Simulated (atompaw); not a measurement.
# Cutoff test, Re, PAW (atompaw)

| Property | Result |
| --- | --- |
| Element | rhenium |
| Generator | atompaw 4.2.0.5 |
| Type | PAW |
| Functional | PBEsol |
| Relativity | scalar-relativistic |
| Frozen core | [Xe] 4f14 |
| Valence charge | 7 |
| Reference configuration | 5d5 6s1 6p0 (charge +1) |
| Partial waves | 6s (bound): rc 2.70 bohr; 6s channel at 0.45 Ry: rc 2.70 bohr; 6p (bound, empty): rc 2.70 bohr; 6p channel at 0.8 Ry: rc 2.70 bohr; 5d (bound): rc 2.70 bohr; 5d channel at 0.35 Ry: rc 2.25 bohr |
| Local potential | bessel scheme, radius 2.45 bohr |
| Core correction | smooth core density matched at 2.50 bohr |
| Augmentation charge | besselshape compensation charge, radius 2.25 bohr; PAW radius 2.70 bohr; waves and projectors: custom polynom vanderbiltortho |

The pseudo-atom Hamiltonian at the reference potential is diagonalised in spherical Bessel functions j_l(qr) that vanish at 20 bohr, with q² up to the cutoff. All-electron valence levels (Ry): 6s -0.9356, 6p -0.5096, 5d -0.9547.

**Question.** How do the lowest levels (Ry) of each channel move with the cutoff, and are there ghosts?

**Answer.**

```
cutoff (Ry)     s #1     s #2     p #1     d #1     f #1  Σ f·Δε (mRy)
          8  -0.9353  -0.2402  -0.5080  -0.9216  -0.0575         165.5
         12  -0.9355  -0.2402  -0.5095  -0.9530  -0.0576           8.2
         15  -0.9355  -0.2402  -0.5095  -0.9536  -0.0576           5.3
         21  -0.9356  -0.2402  -0.5096  -0.9544  -0.0576           1.2
         25  -0.9356  -0.2402  -0.5096  -0.9546  -0.0576           0.4
         35  -0.9356  -0.2402  -0.5096  -0.9546  -0.0576           0.1
        400  -0.9356  -0.2402  -0.5096  -0.9546  -0.0576           0.0
```

Result: no extra level below or beside the all-electron valence levels (s, p, d, f tested); 10 mRy is reached at 12 Ry and 1 mRy at 25 Ry.

Time and hardware: the atompaw run behind this took 23 s of wall time on one thread (processor not recorded).
